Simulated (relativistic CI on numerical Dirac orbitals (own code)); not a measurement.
**Electric-dipole transitions in Lr⁹⁵⁺**

These numbers are calculated, not measured: Dirac-Coulomb-Breit CI, orbitals from a KLI potential per configuration, QED by a radiative potential, unscaled Slater integrals (own radial code, finite nucleus).

CI space (outside the closed core 1s2): 2s²2p⁴, 2s2p⁵, 2p⁶, 2s²2p³3s, 2s²2p³3p, 2s²2p³3d, 2p⁵3s, 2p⁵3p, 2s2p⁴3s, 2p⁵3d, 2s2p⁴3p, 2s²2p³4s, 2s2p⁴3d, 2s²2p³4p, 2s²2p³4d, 2s²2p³4f, 2s²2p²3s², 2s²2p²3s3p, 2s²2p³5s, 2s²2p²3s3d, 2s²2p³5p, 2s²2p²3p², 2s²2p³5d, 2s²2p³5f, 2s²2p³5g, 2s²2p²3p3d, 2s2p⁴4s, 2s2p³3s², 2s²2p²3d², 2s2p⁴4p, 2s2p⁴4d, 2s2p⁴4f, 2s2p³3s3p, 2s2p³3s3d, 2s2p³3p², 2s2p³3p3d. Levels of other configurations are missing.

```csv
λ vac (Å),Lower,Upper,A (s⁻¹),E lower (eV),E upper (eV)
0.4782,2s²2p⁴ ¹D2 [4],2s²2p³3d ³F°3 [294],6.50e+15,7037.2,32964.0
0.4801,2s²2p⁴ ³P2 [1],2s²2p³3d ³P°1 [92],7.86e+15,0.0,25824.3
0.4802,2s²2p⁴ ³P2 [1],2s²2p³3d ³D°2 [91],7.83e+15,0.0,25817.1
0.4803,2s²2p⁴ ¹S0 [2],2s²2p³3d ³D°1 [94],8.24e+15,103.1,25919.2
0.4804,2s²2p⁴ ³P2 [1],2s²2p³3d ³F°3 [90],7.51e+15,0.0,25811.2
0.4883,2s²2p⁴ ³P2 [1],2s²2p³4d ³D°3 [65],2.74e+15,0.0,25389.4
0.5130,2s²2p⁴ ³P2 [1],2s2p⁴3p ³D°3 [44],2.36e+15,0.0,24168.5
0.6423,2s²2p⁴ ³P1 [3],2s²2p³3d ³P°2 [109],3.23e+15,7023.5,26327.9
0.6425,2s²2p⁴ ¹D2 [4],2s²2p³3d ³F°3 [110],3.81e+15,7037.2,26333.4
0.6431,2s2p⁵ ³P°2 [5],2s2p⁴3d ³D3 [135],4.75e+15,7725.3,27004.2
0.6443,2s²2p⁴ ³P1 [3],2s²2p³3d ³S°1 [105],5.69e+15,7023.5,26267.0
0.6444,2s²2p⁴ ¹D2 [4],2s2p⁴3p ³P°2 [108],2.50e+15,7037.2,26277.8
0.6446,2s²2p⁴ ¹D2 [4],2s²2p³3d ¹F°3 [107],7.13e+15,7037.2,26270.1
0.6447,2s²2p⁴ ³P1 [3],2s²2p³3d ³D°2 [104],6.98e+15,7023.5,26255.3
0.6447,2s²2p⁴ ¹D2 [4],2s²2p³3d ¹D°2 [106],5.32e+15,7037.2,26268.2
0.6453,2s²2p⁴ ³P2 [1],2s²2p³3d ³D°3 [25],9.22e+15,0.0,19213.1
0.6460,2s²2p⁴ ³P2 [1],2s²2p³3d ³D°2 [24],4.08e+15,0.0,19192.6
0.6465,2s2p⁵ ¹P°1 [6],2s2p⁴3d ¹D2 [138],9.00e+15,7867.3,27044.0
0.6472,2s2p⁵ ¹P°1 [6],2s2p⁴3d ¹P1 [137],6.16e+15,7867.3,27023.8
0.6474,2s2p⁵ ³P°2 [5],2s2p⁴3d ³P2 [132],7.45e+15,7725.3,26875.8
0.6480,2s²2p⁴ ¹S0 [2],2s²2p³3d ¹P°1 [26],5.71e+15,103.1,19236.7
0.6480,2s2p⁵ ³P°2 [5],2s2p⁴3d ³D3 [130],5.42e+15,7725.3,26857.4
1.5759,2s²2p⁴ ³P2 [1],2s2p⁵ ¹P°1 [6],5.87e+14,0.0,7867.3
1.6049,2s²2p⁴ ³P2 [1],2s2p⁵ ³P°2 [5],3.35e+14,0.0,7725.3
1.8209,2s²2p³3p ³D3 [15],2s²2p³4d ³F°4 [63],5.85e+14,18567.3,25376.3
1.8305,2s²2p³3p ³P2 [17],2s²2p³4d ³D°3 [65],4.72e+14,18616.0,25389.4
1.8588,2s²2p³3d ³G°4 [89],2s²2p³4f ³H5 [253],1.17e+15,25788.4,32458.5
1.8606,2s²2p³3d ³D°2 [19],2s²2p³4f ³F3 [67],9.29e+14,18746.0,25409.8
1.8624,2s²2p³3d ³F°3 [20],2s²2p³4f ³G4 [68],1.16e+15,18755.8,25413.1
1.8647,2s²2p³3d ³D°1 [21],2s²2p³4f ³F2 [69],7.19e+14,18764.3,25413.3
1.9593,2s²2p³3d ³G°5 [99],2s²2p³4f ³H6 [265],1.18e+15,26214.0,32542.1
1.9610,2s²2p³3d ³F°4 [23],2s²2p³4f ³G5 [73],1.18e+15,19174.0,25496.4
1.9669,2s²2p³3d ³D°2 [24],2s²2p³4f ³F3 [72],9.43e+14,19192.6,25496.3
1.9737,2s²2p³3d ³D°3 [25],2s²2p³4f ³F4 [71],1.04e+15,19213.1,25495.0
1.9787,2s²2p³3d ¹P°1 [26],2s²2p³4f ¹D2 [74],9.19e+14,19236.7,25502.5
4.0108,2s²2p³4d ³F°3 [60],2s²2p³5f ³G4 [156],2.07e+14,25195.8,28287.1
4.1979,2s²2p³4d ³F°4 [63],2s²2p³5f ³G5 [160],2.19e+14,25376.3,28329.8
4.2438,2s²2p³4f ³F3 [67],2s²2p³5g ³G°4 [162],3.20e+14,25409.8,28331.4
4.2475,2s²2p³4f ³G4 [68],2s²2p³5g ³H°5 [163],3.57e+14,25413.1,28332.1
4.2477,2s²2p³4f ³F2 [69],2s²2p³5g ³G°3 [164],2.92e+14,25413.3,28332.2
4.3325,2s²2p³4f ³F4 [71],2s²2p³5g ³G°5 [167],3.36e+14,25495.0,28356.7
4.3336,2s²2p³4f ³G5 [73],2s²2p³5g ³H°6 [169],3.61e+14,25496.4,28357.4
4.3337,2s²2p³4f ³F3 [72],2s²2p³5g ³G°4 [168],3.21e+14,25496.3,28357.3
4.3409,2s²2p³4f ¹D2 [74],2s²2p³5g ¹F°3 [170],3.21e+14,25502.5,28358.7
5.5288,2s²2p³3s ³P°2 [11],2s²2p³3p ³D3 [15],5.26e+13,16324.8,18567.3
```

Terms are leading LS components. Brackets give the number of a level in order of energy, since labels repeat. The list gives strong lines, with weight on those to low levels, without lines whose two gauges differ by over a factor of 2.5, among the lowest 352 of 1883 levels, so that lines to higher ones, which can be the strongest, are missing. Levels whose partners in the same complex of configurations lie outside the list can be far off, and so can their lines. Rates are taken at the computed energies, electric ones in the length gauge.

At this charge energies of transitions that change n are usually good to better than 1 %, and those within a shell (Δn = 0) to a few per cent.

LS names give the leading component of a level, which can be under half, so a name can repeat, a term be missing and a line seem to break the LS rules.

Run time: the run behind this took 4.1 s (wall time) on one thread (processor not recorded).
